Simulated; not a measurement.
Consider the cleavage of the Si–Si bond: `FBO[SiH2][SiH3]` + `CC=N` → `C/C=N\[SiH3]` + `FBO[SiH3]`.

Gas-phase electronic energies from the program, PBE0-D4/def2-TZVP geometries. CCSD(T)/CBS is the MP2 limit (def2-TZVPP, def2-QZVPP) plus CCSD(T) − MP2 in def2-TZVPP, frozen cores. Each species was taken in one conformer, which may not be the lowest.

`FBO[SiH2][SiH3]`:

Z-matrix (Å, degrees):
```
Si
Si 1 2.344
O 1 1.669 2 113.5
H 1 1.486 2 110.7 3 -119.7
H 1 1.486 2 110.8 3 119.8
H 2 1.486 1 110.9 3 61.0
H 2 1.490 1 107.5 3 179.8
H 2 1.486 1 110.9 3 -61.3
B 3 1.338 1 135.9 2 0.4
F 9 1.334 3 120.2 1 -0.1
H 9 1.194 3 121.5 1 179.9
```

`CC=N`:

```xyz
8

C     0.108    0.727   -0.364
C    -0.002   -0.736   -0.088
N    -0.278   -1.301    1.008
H    -0.602    1.020   -1.143
H    -0.084    1.321    0.532
H     1.106    0.967   -0.742
H     0.179   -1.393   -0.946
H    -0.429   -0.605    1.742
```

`C/C=N\[SiH3]`:

Z-matrix (Å, degrees):
```
C
C 1 1.495
H 1 1.095 2 109.6
H 1 1.095 2 109.6 3 116.4
H 1 1.090 2 112.5 3 -121.8
N 2 1.258 1 128.7 3 121.7
H 2 1.101 1 113.8 3 -58.3
Si 6 1.729 2 132.5 1 0.0
H 8 1.484 6 107.0 2 -121.3
H 8 1.495 6 116.9 2 -0.0
H 8 1.484 6 107.1 2 121.2
```

`FBO[SiH3]`:

```xyz
8

F    -2.261   -1.231    0.940
B    -1.333   -0.313    0.722
O    -0.296   -0.633   -0.068
Si    1.046    0.184   -0.591
H    -1.457    0.762    1.236
H     1.003    0.234   -2.071
H     1.055    1.559   -0.031
H     2.241   -0.563   -0.137
```

| species | CCSD(T)/CBS(def2) energy (Eh) |
| --- | --- |
| `FBO[SiH2][SiH3]` | -781.66498 |
| `CC=N` | -133.79309 |
| `C/C=N\[SiH3]` | -424.08411 |
| `FBO[SiH3]` | -491.38634 |

Problem. Work out ΔE.

Solution. ΔE = (-424.08411) + (-491.38634) − (-781.66498) − (-133.79309) = -0.01238 Eh = -7.8 kcal/mol.

Largest T1 diagnostic among the species: 0.013.

From PBE to PBE0 (25 % exact exchange), in def2-TZVPP and without D4, ΔE moves by −1.1 kcal/mol. In def2-TZVPP, CCSD(T) changes the Hartree–Fock value by +4.4 kcal/mol (the triples alone add +0.4 kcal/mol) and MP2 changes it by +1.8 kcal/mol.

Wall times of runs on species here (8 to 11 atoms): PBE0-D4/def2-TZVPP single point (4 runs), 1.1 to 3.4 s each on 2 to 4 threads; MP2/def2-QZVPP single point (4 runs), 6.5 to 23 s each on 2 to 4 threads; PBE0-D4/def2-TZVP relaxation (4 runs), 25 to 97 s each on 2 to 4 threads; CCSD(T)/def2-TZVPP single point (4 runs), 12 s to 3.3 min each on 2 to 4 threads, plus one NVIDIA H100 GPU for one of the runs; PBE0-D4/def2-TZVP vibrational analysis (3 runs), 29 s to 2.7 min each on 2 threads. They ran on various AMD EPYC, Arm Neoverse and Intel Xeon processors (where recorded). Some hosts and some GPUs were shared, and the program was a development build.
